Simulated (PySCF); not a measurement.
PySCF input file for B(F)(Me)2(OH2) (C2H8BFO), SMILES CB(F)C.O (of its parts, which are bonded in the computed structure), neutral, multiplicity 1, B3LYP-D3(BJ)/def2-SVP. The structure is a stationary point at B3LYP-D3(BJ)/def2-SVP. The structure was generated by enumeration; whether it is a known compound was not checked.

```python
import numpy as np
from pyscf import gto, scf, dft, df
from pyscf.hessian import thermo

mol = gto.M(
    atom='''
    B     0.12954780    0.25040327    0.00000002
    F     1.44799737   -0.17022766   -0.00000001
    C    -0.39939296    0.82396802    1.38428886
    H    -0.06636299    0.23154704    2.25519553
    H     0.01060682    1.84001123    1.52485264
    H    -1.49699186    0.91156503    1.42160136
    C    -0.39939296    0.82396826   -1.38428872
    H    -0.06636298    0.23154742   -2.25519549
    H    -1.49699185    0.91156527   -1.42160121
    H     0.01060683    1.84001149   -1.52485233
    O    -0.65680838   -1.46907214   -0.00000013
    H    -0.26351832   -1.91062762   -0.76957826
    H    -0.26351832   -1.91062776    0.76957792
    ''',
    basis='def2-SVP',
    charge=0,
    spin=0,
    max_memory=1600,
    verbose=3,
)
mf = dft.RKS(mol, xc='b3lyp').density_fit(auxbasis='def2-universal-jkfit')
mf.disp = 'd3bj'
mf.grids.level = 3
mf.conv_tol = 1e-11
mf.max_cycle = 100
mf.kernel()

# analytic Hessian; the response equations are solved on a coarser grid
h, args, fine = mf.Hessian(), (mf.mo_energy, mf.mo_coeff, mf.mo_occ), mf.grids
h.max_memory = max(150, 2.5e-5 * df.make_auxmol(mol, mf.with_df.auxbasis).nao * mol.nelec[0] * (mol.nelec[0] + mol.nao))  # MB; small integral blocks
h1ao = h.make_h1(mf.mo_coeff, mf.mo_occ)
mf.grids = dft.Grids(mol).set(level=1).build(with_non0tab=True)
mo1, mo_e1 = h.solve_mo1(*args, h1ao)
mf.grids = fine
hess = h.hess_elec(*args, mo1, mo_e1, h1ao) + h.hess_nuc()
if mf.do_disp():
    hess += h.get_dispersion()
for i in range(mol.natm):  # the analytic DFT Hessian lacks the response of the grid: restore translational invariance
    hess[i, i] -= hess[i].sum(axis=0)
hess = (hess + hess.transpose(1, 0, 3, 2)) / 2
vib = thermo.harmonic_analysis(mol, hess, imaginary_freq=False)
thermo.dump_normal_mode(mol, vib)
th = thermo.thermo(mf, vib['freq_au'][vib['freq_au'] > 0], 298.15, 101325)
thermo.dump_thermo(mol, th)
g0 = mf.nuc_grad_method().set(verbose=0).kernel()

# dipole derivatives [dipole axis, atom, xyz] from the same response
r, irp = mol.intor('int1e_r'), mol.intor('int1e_irp').reshape(3, 3, mol.nao, mol.nao)
sl, dm0, ok = mol.aoslice_by_atom(), np.array(mf.make_rdm1()), []
dmu = np.einsum('a,xt->xat', mol.atom_charges(), np.eye(3))
for a, (_, _, p0, p1) in enumerate(sl):
    dmu[:, a] += 2 * np.einsum('xtij,ij->xt', irp[:, :, :, p0:p1], dm0.reshape(-1, mol.nao, mol.nao).sum(0)[:, p0:p1])
    for u, c, occ, f in [(mo1, mf.mo_coeff, mf.mo_occ, 4)]:
        dmu[:, a] -= f * np.einsum('tui,xuv,vi->xt', u[a], r, c[:, occ > 0], optimize=True)
L = vib['norm_mode']
ir = 974.8801 * (np.einsum('xat,kat->kx', dmu, L) ** 2).sum(1)       # km/mol
apt = np.einsum('xax->a', dmu) / 3

# polarisability derivatives from nuclear gradients in small electric fields
h0, F = mf.get_hcore(), 0.005
def in_field(f, guess):
    m = mf.copy()
    m.verbose, m.conv_tol, m.conv_tol_grad = 0, 1e-11, 2e-7
    m.get_hcore = lambda *a: h0 + np.einsum('x,xij->ij', f, r)
    m.kernel(guess)
    ok.append(m.converged)
    dm = np.array(m.make_rdm1())
    g = m.nuc_grad_method().kernel() - np.outer(mol.atom_charges(), f)
    for a, (_, _, p0, p1) in enumerate(sl):
        g[a] -= 2 * np.einsum('x,xtij,ij->t', f, irp[:, :, :, p0:p1], dm[:, p0:p1])
    return g, -np.einsum('xij,ij->x', r, dm), dm
E = np.eye(3) * F
g0, _, dm0 = in_field(np.zeros(3), dm0)
gp = [in_field(e, dm0) for e in E]
gm = [in_field(-e, 2 * dm0 - p[2]) for e, p in zip(E, gp)]
alpha = np.array([(p[1] - q[1]) / (2 * F) for p, q in zip(gp, gm)])  # bohr^3
check = abs(np.array([-(p[0] - q[0]) / (2 * F) for p, q in zip(gp, gm)]) - dmu).max()
print('static polarisability / bohr^3:', alpha.round(3))
print('largest difference of analytic and finite-field dipole derivatives / e:', check)
da = np.zeros((3, 3, mol.natm, 3))
for x in range(3):
    da[x, x] = -(gp[x][0] + gm[x][0] - 2 * g0) / F**2
for x, y in ((0, 1), (0, 2), (1, 2)):
    up, down = in_field(E[x] + E[y], gp[x][2] + gp[y][2] - dm0), in_field(-E[x] - E[y], gm[x][2] + gm[y][2] - dm0)
    both = -(up[0] + down[0] - 2 * g0) / F**2
    da[x, y] = da[y, x] = (both - da[x, x] - da[y, y]) / 2
aq = np.einsum('xyat,kat->kxy', da, L) * 0.529177210903**2           # A^2/amu^1/2
a = np.einsum('kxx->k', aq) / 3
g2 = 1.5 * (aq**2).sum((1, 2)) - 4.5 * a**2
raman, depol = 45 * a**2 + 7 * g2, 3 * g2 / (45 * a**2 + 4 * g2 + 1e-12)
print('mode   freq/cm-1   IR/(km/mol)   Raman/(A^4/amu)   depolarisation')
for k, w in enumerate(vib['freq_wavenumber']):
    print(f'{k + 1:4d} {w:11.2f} {ir[k]:13.3f} {raman[k]:17.3f} {depol[k]:16.3f}')
print('max |gradient| / (hartree/bohr):', abs(g0).max())
print('APT charges:', apt.round(4))
```

Program output:

```
[...]
       8   H                -0.01  0.18 -0.05   -0.01 -0.12  0.14   -0.02  0.05 -0.25
       9   H                 0.13 -0.09  0.35    0.14 -0.04  0.12    0.02 -0.03 -0.18
      10   O                 0.01  0.02  0.00   -0.00  0.00  0.02   -0.01  0.00 -0.00
      11   H                -0.01  0.00  0.01    0.03  0.09 -0.02    0.04  0.04 -0.00
      12   H                -0.01  0.00 -0.01   -0.03 -0.09 -0.02    0.04  0.04  0.00
Mode                                18                  19                  20
Irrep
Freq [cm^-1]                     1334.6199           1348.1044           1437.9865
Reduced mass [au]                   1.4631              1.7491              1.0557
Force const [Dyne/A]                1.5355              1.8729              1.2861
Char temp [K]                    1920.2208           1939.6221           2068.9425
Normal mode                   x     y     z       x     y     z       x     y     z
       0   B                 0.07 -0.04 -0.00    0.00 -0.00  0.12   -0.00 -0.00  0.01
       1   F                -0.02  0.01  0.00   -0.00  0.00 -0.01   -0.00  0.00 -0.00
       2   C                -0.04  0.05  0.08    0.03 -0.04 -0.10    0.03  0.03 -0.01
       3   H                 0.15 -0.21 -0.18   -0.09  0.22  0.13   -0.44 -0.20  0.02
       4   H                 0.24 -0.03 -0.25   -0.13 -0.02  0.30    0.02  0.06 -0.25
       5   H                -0.06 -0.20 -0.25    0.05  0.12  0.26    0.01 -0.25  0.33
       6   C                -0.04  0.05 -0.08   -0.03  0.04 -0.10   -0.03 -0.03 -0.01
       7   H                 0.15 -0.21  0.18    0.09 -0.22  0.13    0.44  0.20  0.02
       8   H                -0.06 -0.20  0.25   -0.05 -0.12  0.26   -0.01  0.25  0.33
       9   H                 0.24 -0.03  0.25    0.13  0.02  0.30   -0.02 -0.06 -0.25
      10   O                -0.00  0.00  0.00   -0.00 -0.00 -0.01   -0.00 -0.00 -0.00
      11   H                 0.02  0.01  0.01   -0.01 -0.03  0.00    0.00 -0.00  0.00
      12   H                 0.02  0.01 -0.01    0.01  0.03  0.00   -0.00  0.00  0.00
Mode                                21                  22                  23
Irrep
Freq [cm^-1]                     1441.2129           1452.1556           1454.7995
Reduced mass [au]                   1.0492              1.0476              1.0707
Force const [Dyne/A]                1.2840              1.3016              1.3351
Char temp [K]                    2073.5845           2089.3286           2093.1326
Normal mode                   x     y     z       x     y     z       x     y     z
       0   B                 0.00 -0.00 -0.02    0.02  0.01  0.00    0.04 -0.03  0.00
       1   F                -0.00  0.00  0.00   -0.00 -0.00 -0.00   -0.01  0.00 -0.00
       2   C                -0.03  0.02 -0.02    0.03  0.02 -0.01    0.01 -0.02  0.03
       3   H                -0.00  0.25  0.14   -0.43 -0.23  0.00    0.08 -0.25 -0.17
       4   H                 0.42 -0.18  0.16   -0.03  0.08 -0.28   -0.38  0.17 -0.15
       5   H                -0.05 -0.39 -0.02    0.02 -0.19  0.33    0.04  0.40 -0.04
       6   C                 0.03 -0.02 -0.02    0.03  0.02  0.01    0.01 -0.02 -0.03
       7   H                 0.00 -0.25  0.14   -0.43 -0.23 -0.00    0.08 -0.25  0.17
       8   H                 0.05  0.39 -0.02    0.02 -0.19 -0.33    0.04  0.40  0.04
       9   H                -0.42  0.18  0.16   -0.03  0.08  0.28   -0.38  0.17  0.15
      10   O                -0.00  0.00  0.00   -0.00  0.00  0.00   -0.00  0.00 -0.00
      11   H                 0.01  0.02 -0.00    0.02 -0.02  0.02    0.03 -0.01  0.02
      12   H                -0.01 -0.02 -0.00    0.02 -0.02 -0.02    0.03 -0.01 -0.02
Mode                                24                  25                  26
Irrep
Freq [cm^-1]                     1614.8674           3011.5623           3014.8565
Reduced mass [au]                   1.0807              1.0402              1.0402
Force const [Dyne/A]                1.6605              5.5582              5.5708
Char temp [K]                    2323.4347           4332.9676           4337.7073
Normal mode                   x     y     z       x     y     z       x     y     z
       0   B                 0.00  0.00  0.00    0.00 -0.00 -0.00    0.00 -0.00  0.00
       1   F                 0.00 -0.00 -0.00   -0.00  0.00  0.00   -0.00  0.00 -0.00
       2   C                 0.00  0.00  0.00   -0.00  0.01  0.04   -0.00  0.01  0.04
       3   H                -0.01 -0.03 -0.01   -0.15  0.26 -0.36   -0.15  0.26 -0.37
       4   H                -0.02  0.01 -0.03   -0.15 -0.36 -0.04   -0.15 -0.36 -0.04
       5   H                 0.00  0.01  0.01    0.32 -0.02 -0.00    0.32 -0.02 -0.00
       6   C                 0.00  0.00 -0.00    0.00 -0.01  0.04   -0.00  0.01 -0.04
       7   H                -0.01 -0.03  0.01    0.15 -0.26 -0.36   -0.15  0.26  0.37
       8   H                 0.00  0.01 -0.01   -0.32  0.02 -0.00    0.32 -0.02  0.00
       9   H                -0.02  0.01  0.03    0.15  0.36 -0.04   -0.15 -0.36  0.04
      10   O                 0.04 -0.06  0.00    0.00 -0.00  0.00    0.00 -0.00 -0.00
      11   H                -0.31  0.43 -0.41    0.00 -0.00 -0.00   -0.00  0.00  0.00
      12   H                -0.31  0.43  0.41   -0.00  0.00 -0.00   -0.00  0.00 -0.00
Mode                                27                  28                  29
Irrep
Freq [cm^-1]                     3080.7352           3082.4767           3104.9168
Reduced mass [au]                   1.0992              1.0986              1.1010
Force const [Dyne/A]                6.1466              6.1500              6.2535
Char temp [K]                    4432.4920           4434.9976           4467.2840
Normal mode                   x     y     z       x     y     z       x     y     z
       0   B                -0.00  0.00 -0.00    0.00 -0.00 -0.00   -0.00 -0.00  0.00
       1   F                 0.00 -0.00  0.00   -0.00  0.00  0.00    0.00 -0.00 -0.00
       2   C                 0.00  0.06 -0.02    0.00 -0.06  0.02    0.06  0.00  0.01
       3   H                 0.14 -0.23  0.35   -0.14  0.23 -0.35   -0.06  0.12 -0.17
       4   H                -0.19 -0.47 -0.07    0.19  0.46  0.07   -0.07 -0.20 -0.03
       5   H                 0.03  0.01 -0.00   -0.06 -0.01  0.01   -0.59  0.05  0.02
       6   C                -0.00 -0.06 -0.02    0.00 -0.06 -0.02   -0.06 -0.00  0.01
       7   H                -0.14  0.23  0.35   -0.14  0.23  0.35    0.06 -0.12 -0.17
       8   H                -0.03 -0.01 -0.00   -0.06 -0.01 -0.01    0.59 -0.05  0.02
       9   H                 0.19  0.47 -0.07    0.19  0.46 -0.07    0.07  0.20 -0.03
      10   O                -0.00 -0.00 -0.00    0.00  0.00  0.00   -0.00  0.00  0.00
      11   H                -0.00  0.00 -0.00   -0.00  0.00 -0.00   -0.00 -0.00 -0.00
      12   H                 0.00 -0.00 -0.00   -0.00  0.00  0.00    0.00  0.00 -0.00
Mode                                30                  31                  32
Irrep
Freq [cm^-1]                     3109.2419           3754.7592           3845.3223
Reduced mass [au]                   1.1002              1.0455              1.0825
Force const [Dyne/A]                6.2668              8.6844              9.4305
Char temp [K]                    4473.5069           5402.2624           5532.5626
Normal mode                   x     y     z       x     y     z       x     y     z
       0   B                 0.00  0.00  0.00    0.00  0.00  0.00    0.00 -0.00  0.00
       1   F                -0.00  0.00 -0.00   -0.00 -0.00 -0.00   -0.00 -0.00  0.00
       2   C                 0.06  0.01  0.01    0.00 -0.00  0.00    0.00  0.00 -0.00
       3   H                -0.05  0.11 -0.15   -0.00  0.00 -0.00    0.00 -0.00  0.00
       4   H                -0.08 -0.22 -0.03   -0.00 -0.00 -0.00   -0.00 -0.00  0.00
       5   H                -0.59  0.05  0.02   -0.00  0.00 -0.00   -0.00 -0.00 -0.00
       6   C                 0.06  0.01 -0.01    0.00 -0.00 -0.00   -0.00 -0.00 -0.00
       7   H                -0.05  0.11  0.15   -0.00  0.00  0.00   -0.00  0.00  0.00
       8   H                -0.59  0.05 -0.02   -0.00  0.00  0.00    0.00  0.00 -0.00
       9   H                -0.08 -0.22  0.03   -0.00 -0.00  0.00    0.00  0.00  0.00
      10   O                -0.00 -0.00 -0.00   -0.03  0.04  0.00    0.00 -0.00  0.07
      11   H                -0.00  0.00  0.00    0.26 -0.29 -0.57    0.27 -0.31 -0.54
      12   H                -0.00  0.00 -0.00    0.26 -0.29  0.57   -0.27  0.31 -0.54
temperature 298.1500 [K]
pressure 101325.00 [Pa]
Rotational constants [GHz] 4.17256 4.10694 3.75976
Symmetry number 1
Zero-point energy (ZPE) 0.10475 [Eh]   275023.309 [J/mol]
                           tot       elec      trans        rot        vib
Entropy [J/mol/K]       358.720      0.000    163.064    108.845     86.811
Cv [J/mol/K]            116.840      0.000     12.472     12.472     91.896
Cp [J/mol/K]            125.154      0.000     20.786     12.472     91.896
Internal energy [J/mol]                      3718.434   3718.434 289272.586
Internal energy [Eh]   -280.72060  -280.83361
Enthalpy [J/mol]                             6197.391   3718.434 289272.586
Enthalpy [Eh]          -280.71966
Gibbs free energy [J/mol]                  -42420.227 -28733.695 263389.983
Gibbs free energy [Eh] -280.76040
static polarisability / bohr^3: [[36.583 -0.584 -0.   ]
 [-0.581 42.501 -0.   ]
 [ 0.    -0.    44.006]]
largest difference of analytic and finite-field dipole derivatives / e: 0.0007943375052649193
mode   freq/cm-1   IR/(km/mol)   Raman/(A^4/amu)   depolarisation
   1       54.52        63.325             1.008            0.750
   2      165.35         1.108             0.012            0.750
   3      182.57        28.122             0.072            0.554
   4      199.41        28.932             0.087            0.746
   5      224.53         0.003             0.076            0.750
   6      228.77        14.552             0.364            0.659
   7      315.13        14.509             0.180            0.575
   8      386.02        90.220             0.323            0.618
   9      388.20         5.400             0.731            0.750
  10      616.74       179.495             2.180            0.372
  11      630.85         1.300             2.651            0.750
  12      713.65         0.759             7.105            0.070
  13      773.03         0.628             1.539            0.750
  14      824.28         0.311             1.998            0.750
  15      869.31         9.894             2.270            0.740
  16      943.80       100.030             0.465            0.387
  17     1158.33        92.566             2.407            0.750
  18     1218.21       165.913             2.768            0.308
  19     1334.62        75.791             1.571            0.732
  20     1348.10       133.733             1.734            0.750
  21     1437.99         0.073            26.838            0.750
  22     1441.21         0.075             3.686            0.750
  23     1452.16         2.142             1.485            0.622
  24     1454.80         1.106            28.636            0.749
  25     1614.87        85.220             4.330            0.556
  26     3011.56        20.179             8.414            0.750
  27     3014.86         0.160           270.202            0.004
  28     3080.74        16.926            62.618            0.750
  29     3082.48        39.674           107.555            0.740
  30     3104.92         4.231            14.266            0.750
  31     3109.24        41.528           119.189            0.743
  32     3754.76        47.200            86.238            0.095
  33     3845.32        97.231            40.338            0.750
max |gradient| / (hartree/bohr): 0.00013980215995123172
APT charges: [ 1.2753 -0.6537 -0.2623 -0.0343  0.0052 -0.0033 -0.2623 -0.0343 -0.0033
  0.0052 -0.6113  0.2897  0.2897]
```

Self-consistency was reached.

Cost: very roughly 7 core-minutes.
